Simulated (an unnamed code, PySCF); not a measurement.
This PySCF input computes a BLYP/def2-TZVPD energy for TlCl in a triplet state (an excited state; the ground state is a closed-shell singlet):

```python
from pyscf import gto, scf, dft

mol = gto.M(
    atom='''
    Tl   -0.00000000   -0.00000000   -0.45035874
    Cl    0.00000000    0.00000000    2.14582694
    ''',
    basis='def2-tzvpd',
    ecp='def2-tzvp',
    charge=0,
    spin=2,
    symmetry='C2v',
    verbose=4,
)

mf = dft.UKS(mol, xc='blyp').density_fit(auxbasis='def2-universal-jkfit')
mf.grids.level = 3
mf.conv_tol = 1e-9
mf.max_cycle = 100
mf.max_memory = 1500
mf.kernel()
if not mf.converged:
    mf = mf.newton()
    mf.kernel(mf.make_rdm1())
mf.analyze()
```

Write the same calculation for the unnamed code and say what it gives.


Unnamed-code input:
```yaml
crystal:
  periodic: [false, false, false]
  atoms:
    - {symbol: Tl, position_ang: [-0.00000000, -0.00000000, -0.45035874]}
    - {symbol: Cl, position_ang: [0.00000000, 0.00000000, 2.14582694]}
basis:
  gaussian:
    orbitals: def2-TZVPD
hamiltonian:
  xc: {name: BLYP}
magnetization: {spin_polarized: true, initial_magnetization: 2}
output: {forces: true}
```
It gives -632.64500 Eh, and PySCF -632.64501 Eh, a difference of 0.01 mEh, from the treatment of integrals and grids.
